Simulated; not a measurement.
`C[O][Al]([CH3])[F]`, relaxed with RKS PBE0-D4/def2-TZVP from a PBE-D4/def2-SVP geometry. The force threshold is 0.005 eV/Å; the program also tests the step.

Total charge 0; spin multiplicity 1.

Start:

```xyz
11

C     0.035    0.405    2.238
O     0.260   -0.050    0.929
Al   -0.374    0.225   -0.630
C     0.338   -0.728   -2.164
F    -1.623    1.340   -0.793
H    -0.292   -0.434    2.894
H     0.975    0.815    2.674
H    -0.741    1.202    2.299
H    -0.407   -1.455   -2.550
H     0.573   -0.033   -2.996
H     1.257   -1.287   -1.900
```

```tsv
step	energy (eV)	largest force (eV/Å)	largest move (Å)
1	-13528.9616	0.651	0.000
2	-13529.0101	0.407	0.029
3	-13529.0205	0.054	0.029
4	-13529.0207	0.028	0.012
5	-13529.0208	0.012	0.004
6	-13529.0209	0.007	0.004
7	-13529.0209	0.011	0.009
8	-13529.0209	0.011	0.009
9	-13529.0210	0.010	0.013
10	-13529.0210	0.009	0.012
11	-13529.0211	0.009	0.013
12	-13529.0211	0.016	0.016
13 (rejected)	-13529.0211	0.027	0.034
14	-13529.0211	0.008	0.017
15	-13529.0211	0.010	0.013
16	-13529.0212	0.011	0.012
17	-13529.0212	0.010	0.010
18	-13529.0212	0.006	0.009
19 (rejected)	-13529.0212	0.008	0.007
20	-13529.0212	0.002	0.003
```

End:

```xyz
11

C     0.036    0.417    2.221
O     0.280   -0.058    0.929
Al   -0.360    0.197   -0.601
C     0.330   -0.724   -2.149
F    -1.612    1.268   -0.748
H    -0.221   -0.416    2.884
H     0.936    0.898    2.620
H    -0.783    1.144    2.253
H    -0.447   -1.333   -2.619
H     0.676   -0.014   -2.905
H     1.164   -1.378   -1.886
```

It took 46 s on 4 threads of an Arm Neoverse V2 on a shared host, with 0.49 GiB of host memory at the peak.
